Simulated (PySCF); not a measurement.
# Frontier levels across methods

Species: C3H7NSi2.
SMILES with atom numbers: `[N:1]#[C:2]/[C:3]([SiH3:4])=[CH:5]/[SiH3:6]` (hydrogens: H7, H8, H9 on Si4; H10 on C5; H11, H12, H13 on Si6)

Geometry (PBE0-D3(BJ)/def2-SVP, Å), atoms numbered from 1 in this order:
```xyz
13
C3H7NSi2 angstrom
N     -2.3727    2.3813    0.0616
C     -1.5639    1.5485    0.0701
C     -0.6065    0.4851    0.0805
Si    -1.3235   -1.2788    0.1232
C      0.7162    0.7743    0.0611
Si     2.1242   -0.4748    0.0510
H     -0.5211   -2.0991    1.0771
H     -1.2534   -1.8851   -1.2383
H     -2.7395   -1.1981    0.5756
H      0.9972    1.8370    0.0460
H      2.5447   -0.7838    1.4510
H      1.6865   -1.7334   -0.6221
H      3.2748    0.1213   -0.6873
```

Basis pcSseg-1 throughout (PySCF), one geometry. Geometry: PBE0-D3(BJ)/def2-SVP; no solvent, vibrations or thermal averaging.

How do the orbital energies, the gap and the dipole change with the method?

| method | kind | HOMO (eV) | LUMO (eV) | gap (eV) | μ (D) | SCF cycles |
| --- | --- | --- | --- | --- | --- | --- |
| BLYP | GGA | -7.02 | -3.01 | 4.00 | 3.69 | 16 |
| B97-D | GGA | -7.15 | -3.10 | 4.05 | 3.73 | 16 |
| KT3 | GGA | -7.18 | -3.13 | 4.05 | 3.68 | 16 |
| KT2 | GGA | -7.18 | -3.18 | 4.01 | 3.74 | 17 |
| OPBE | GGA | -7.19 | -3.14 | 4.06 | 3.66 | 16 |
| PBE | GGA | -7.21 | -3.20 | 4.01 | 3.69 | 16 |
| BP86 | GGA | -7.32 | -3.31 | 4.01 | 3.73 | 15 |
| LDA | LDA | -7.39 | -3.42 | 3.97 | 3.83 | 15 |
| B97-2 | global hybrid | -8.06 | -2.38 | 5.69 | 3.83 | 14 |
| B3LYP | global hybrid | -8.07 | -2.50 | 5.57 | 3.82 | 13 |
| PBE0 | global hybrid | -8.31 | -2.35 | 5.97 | 3.84 | 14 |
| mPW1PW91 | global hybrid | -8.33 | -2.36 | 5.98 | 3.87 | 14 |
| BHandHLYP | global hybrid | -9.22 | -1.29 | 7.94 | 3.98 | 12 |
| CAM-B3LYP | range-separated hybrid | -9.54 | -1.19 | 8.35 | 3.88 | 12 |
| wB97X-D | range-separated hybrid | -10.11 | -0.61 | 9.50 | 3.91 | 13 |
| HF | Hartree–Fock | -10.64 | 1.25 | 11.89 | 4.17 | 12 |
| LC-wPBE | range-separated hybrid | -10.93 | -0.16 | 10.76 | 3.89 | 14 |

The HOMO spans 3.91 eV, from BLYP down to LC-wPBE, and the gap runs from 3.97 eV (LDA) to 11.89 eV (HF). Over the methods BLYP (0 %), B97-D (0 %), KT3 (0 %), KT2 (0 %), OPBE (0 %), PBE (0 %), BP86 (0 %), LDA (0 %), B97-2 (21 %), B3LYP (20 %), PBE0 (25 %), mPW1PW91 (25 %), BHandHLYP (50 %), HF (100 %), a straight line through the gap against the share of exact exchange rises by 0.79 eV for each 10 % (correlation coefficient 1.000). The dipole ranges from 3.66 D (OPBE) to 4.17 D (HF). This basis has no diffuse functions.

Timing: 17 timed runs behind this (inputs of 13 atoms) took 7.1 to 24 s of wall time each (median 18 s), on one thread of Arm Neoverse V2. For example: HF/pcSseg-1 NMR shielding, 7.1 s; PBE0/pcSseg-1 NMR shielding, 14 s; LDA/pcSseg-1 NMR shielding, 15 s; KT3/pcSseg-1 NMR shielding, 19 s; BLYP/pcSseg-1 NMR shielding, 19 s; LC-wPBE/pcSseg-1 NMR shielding, 24 s. The times give a sense of scale, and aren't a controlled comparison. The hosts were shared, so the times are rough.
